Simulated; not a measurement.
Cl4+, 13 electrons, occupied as [He] 2s2 2p5 3s2 3p1 4s1 (not the ground configuration).

All-electron calculation, non-relativistic Kohn-Sham, BLYP, spin-polarised, spherical densities, point nucleus; open shells are filled with parallel spins first. Program: a radial shooting solver on a logarithmic mesh with Libxc functionals.

Energy parts (eV):
| part | energy |
|---|---|
| total | -12152.037 |
| kinetic | 12140.857 |
| electron-nucleus | -27801.466 |
| Hartree | 4190.258 |
| exchange-correlation | -681.686 |

Orbitals (lengths in bohr, moments of r in powers of bohr; r(90%) holds 90 % of the orbital's charge):
orbital  occ.  eigenvalue (eV)  r(90%)
1s up       1        -2861.503   0.163
1s down     1        -2858.845   0.163
2s up       1        -351.0175   0.677
2s down     1        -346.5802   0.679
2p up       3        -294.9359   0.645
2p down     2        -289.7957   0.649
3s up       1         -85.8232    1.86
3s down     1         -83.2320    1.88
3p up       1         -71.2487    1.98
3p down     0         -68.7335    2.01
3d up       0         -49.9237    2.18
3d down     0         -47.7329    2.21
4s up       1         -34.1053    3.94
4p up       0         -29.4901    4.24

The highest occupied level is 4s up at -34.105 eV. The configuration is held as typed, so some empty levels lie below it. The density falls to 0.001 e/bohr^3 at r = 3.87 bohr. The spin density at the nucleus is 4.896 e/bohr^3 (1s -1.678, 2s 1.310, 3s 0.300, 4s 4.965), a Fermi contact field of 257 T. The electron density at the nucleus is 3260 e/bohr^3.

Time and hardware: the run behind this took 0.1 s on one thread (processor not recorded).
